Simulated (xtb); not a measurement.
C4H8O2S, charge -1, doublet, at the geometry of the source list (a state made from the parent by changing its charge; the spin is typed, not shown lowest). Base run: GFN2-xTB in xtb.

Geometry (Å):
```xyz
15

O      2.1537     1.2487    -0.4655
S      1.1594     0.7773     0.4584
O      1.3422     1.0949     1.8477
C     -0.5137     1.2952    -0.0885
C     -1.0490     0.0450    -0.7498
C     -0.5892    -1.1433     0.1021
C      0.9118    -1.0284     0.2459
H     -1.0662     1.5712     0.8046
H     -0.4091     2.1424    -0.7569
H     -2.1364     0.0656    -0.8328
H     -0.6289    -0.0464    -1.7536
H     -0.8798    -2.0877    -0.3597
H     -1.0567    -1.0836     1.0871
H      1.3157    -1.5346     1.1153
H      1.4464    -1.3163    -0.6543
```
Charge -1, spin multiplicity 2.
All else is at xtb's defaults.
Base energy -24.04570 Eh.

Variants of this job, named by their change:

```json
[
 {"change": "base", "ΔE vs base (kcal/mol)": "0.000", "SCF cycles": "12"},
 {"change": "acc = 0.0001", "ΔE vs base (kcal/mol)": "0.000", "SCF cycles": "19"},
 {"change": "acc = 1000", "ΔE vs base (kcal/mol)": "0.011", "SCF cycles": "6"},
 {"change": "acc = 30", "ΔE vs base (kcal/mol)": "0.000", "SCF cycles": "9"},
 {"change": "etemp = 10000", "ΔE vs base (kcal/mol)": "-27.81", "SCF cycles": "11"},
 {"change": "etemp = 1000", "ΔE vs base (kcal/mol)": "-0.020", "SCF cycles": "12"},
 {"change": "file = coord", "ΔE vs base (kcal/mol)": "0.000", "SCF cycles": "12"}
]
```
